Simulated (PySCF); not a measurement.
This PySCF input asks for the NMR shieldings of `CO/C=C/C=C(/C)BBr`, C6H10BBrO; the geometry comes from GFN2-xTB.

```python
import basis_set_exchange as bse
import numpy as np
from pyscf import gto, dft
from pyscf.prop import nmr

atoms = """
C     3.954445   -0.916316    0.065149
O     2.844016   -0.248024    0.619176
C     1.661310   -0.440142    0.005925
C     0.532153    0.142778    0.442753
C    -0.719382   -0.061936   -0.208375
C    -1.927143    0.465833    0.131682
C    -3.114429    0.094317   -0.722204
B    -2.143557    1.407111    1.323503
Br   -3.860736    2.072733    1.695020
H     4.810755   -0.649634    0.681629
H     3.815804   -2.002228    0.086410
H     4.135739   -0.597349   -0.966501
H     1.660945   -1.092400   -0.863297
H     0.584269    0.780643    1.309299
H    -0.673223   -0.719355   -1.072739
H    -3.880481   -0.394696   -0.119431
H    -3.568057    0.986852   -1.154434
H    -2.830779   -0.575914   -1.531360
H    -1.291451    1.756978    2.046871
"""
names = dict.fromkeys(["C", "O", "B", "Br", "H"], "pcSseg-1")
basis = {el: gto.basis.parse(bse.get_basis(n, elements=[el], fmt="nwchem")) for el, n in names.items()}
mol = gto.M(atom=atoms, basis=basis, charge=0, verbose=0)
mf = dft.RKS(mol, xc="PBE0")
mf.grids.level = 2
mf.grids.alignment = dft.numint.BLKSIZE   # the property module wants whole blocks of grid points
mf.conv_tol = 1e-9
mf.kernel()

calc = nmr.RKS(mf)   # GIAO
C = mf.mo_coeff
Co = C[:, mf.mo_occ > 0]
resp = mf.gen_response(singlet=True, hermi=2)
def vind(x):   # induced exchange potential for any number of trial vectors
    d = np.einsum("pi,xij,qj->xpq", C, 2 * x.reshape(-1, C.shape[1], Co.shape[1]), Co, optimize=True)
    return np.einsum("xpq,pi,qj->xij", resp(d - d.transpose(0, 2, 1)), C, Co, optimize=True).ravel()
mo1, _ = nmr.rhf.solve_mo1(calc, with_cphf=vind)
sigma = calc.kernel(mo1)
for i, s in enumerate(sigma):   # ppm
    print("%2d %-2s %9.2f" % (i, mol.atom_pure_symbol(i), np.trace(s) / 3))
```

Question: What does it print?

Answer: 
```
 0 C     126.34
 1 O     216.61
 2 C      20.65
 3 C      70.30
 4 C      27.38
 5 C      42.40
 6 C     157.50
 7 B      38.16
 8 Br   2161.86
 9 H      27.65
10 H      27.94
11 H      27.93
12 H      25.04
13 H      24.62
14 H      24.62
15 H      29.19
16 H      29.19
17 H      30.20
18 H      24.27
```

These numbers come from an equivalent density-fitted implementation of the same equations, which agrees with the script to about 0.01 ppm for H and up to a few tenths of a ppm for heavy atoms, so last digits may differ.

Relativistic effects, spin–orbit coupling among them, are left out; they matter for Br and for the light atoms bonded to it.

Size and cost of the density-fitted run: 227 basis functions, 56 s wall time on 1 thread of an Arm Neoverse V2, shared host; peak memory 1.1 GiB.
